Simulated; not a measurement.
Reactions of Cl2H4O2Si2, SMILES `O[SiH2]O[SiH](Cl)Cl`.

Isolated molecules relaxed with PBE0-D4/def2-TZVP; ΔE leaves out vibrations. CBS: MP2 limit from def2 TZ/QZ plus the TZ coupled-cluster correction, frozen cores. This one scheme is used for every species. For Ge outer-core shells are correlated without core-valence functions, which leaves a few kJ/mol of doubt a bond. Scalar relativity is left out up to krypton. One conformer a species, not always the lowest.

(1) Order these by ΔE at CCSD(T)/CBS, lowest first. (An estimate is asked.)
A. `O[SiH2]O[SiH](Cl)Cl` + `[NH2][AlH2]` → `O[SiH2][NH][AlH2]` + `O[SiH](Cl)Cl`
B. `O[SiH2]O[SiH](Cl)Cl` + `CO[SiH2][SiH3]` → `CO[SiH](Cl)Cl` + `O[SiH2]O[SiH2][SiH3]`
C. `O[SiH2]O[SiH](Cl)Cl` + `[NH2][GeH2][OH]` → `O[SiH2][NH][GeH2][OH]` + `O[SiH](Cl)Cl`
D. `O[SiH2]O[SiH](Cl)Cl` + `[CH3][GeH2][F]` → `O[SiH2][GeH2][F]` + `CO[SiH](Cl)Cl`

Largest T1 diagnostic: 0.012, for `O[SiH2]O[SiH2][SiH3]`.

Answers

(1) B (-2.7 kJ/mol), C (+41.6 kJ/mol), A (+57.8 kJ/mol), D (+217.9 kJ/mol).

Wall-clock times of runs on species here: PBE0-D4/def2-TZVP vibrational analysis (6 runs), 46 s to 2.9 min each. They ran on 2 to 4 threads of AMD EPYC 7B13 or Arm Neoverse V1 (where recorded). Some shared hosts; development build.
